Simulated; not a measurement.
Species: Ge7+. Configuration: [Ne] 3s1 3p6 3d7 4f1 (not the ground configuration).

Method: non-relativistic Kohn-Sham, PBE, spin-unpolarised, spherical densities, point nucleus; computed with a radial shooting solver on a logarithmic mesh with Libxc functionals.

Energy parts (eV):
| part | energy |
|---|---|
| total | -55787.128 |
| kinetic | 55757.517 |
| electron-nucleus | -129544.453 |
| Hartree | 19983.588 |
| exchange-correlation | -1983.780 |

Orbitals (lengths in bohr, moments of r in powers of bohr; r(90%) holds 90 % of the orbital's charge):
orbital,occ.,eigenvalue (eV),r(90%),<r^2>
1s,2,-10976.87,0.0852,0.003068
2s,2,-1508.687,0.330,0.05374
2p,6,-1362.343,0.302,0.04188
3s,1,-317.3577,0.900,0.4239
3p,6,-268.0583,0.926,0.4363
3d,7,-182.2392,0.978,0.4476
4s,0,-109.8978,2.08,2.374
4p,0,-95.2661,2.23,2.712
4f,1,-51.6782,3.06,4.833

The highest occupied level is 4f at -51.678 eV. The configuration is held as typed, so some empty levels lie below it. Virial ratio -V/T = 2.00053. The density falls to 0.001 e/bohr^3 at r = 3.26 bohr. Summed over all electrons, <r^2> = 11.37 bohr^2, which gives a Langevin (diamagnetic) susceptibility term of -9.01 x 10^-6 cm^3/mol. The electron density at the nucleus is 2.235e+04 e/bohr^3.

The run behind this took 0.08 s of wall time on one thread (processor not recorded).
